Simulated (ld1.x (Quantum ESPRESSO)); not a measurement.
plutonium: RRKJ pseudisation with PBE, scalar-relativistic reference atom.

ld1.x (Quantum ESPRESSO) 7.5 input, shortened:

```
&input
   title='Pu', zed=94., rel=1, dft='PBE', iswitch=3,
   config='[Rn] 5f5.5 6d0.5 7s2 7p0'
 /
 &inputp
   pseudotype=2, tm=.false., lloc=-2, rcloc=3.75,
   nlcc=.true., rcore=1.60
 /
4
6S  1  0   2.00   0.00  1.95  1.95  0.0
6P  2  1   6.00   0.00  2.30  2.30  0.0
6D  3  2   0.50   0.00  4.20  4.20  0.0
5F  4  3   5.50   0.00  1.65  1.65  0.0
 &test
   configts(1)='5f5.5 6s2 6p6 6d0.5 7s2 7p0'
 /
```

Occupied shells without a wave of their own: 7s. They enter only through the test configuration that unscreens the potential, and ld1.x also counts them in the model core charge.

(1) Does this generation succeed?

Answers

(1) No. ld1.x (Quantum ESPRESSO) 7.5 stopped with "compute_phi: phi has nodes before r_c": the RRKJ expansion in Bessel functions gave a pseudo-wave with a node inside its radius. Before that it printed "This function has    1 nodes for 0 < r <    1.928".

Run time: the run behind this lasted 0.23 s of wall time on one thread (processor not recorded).
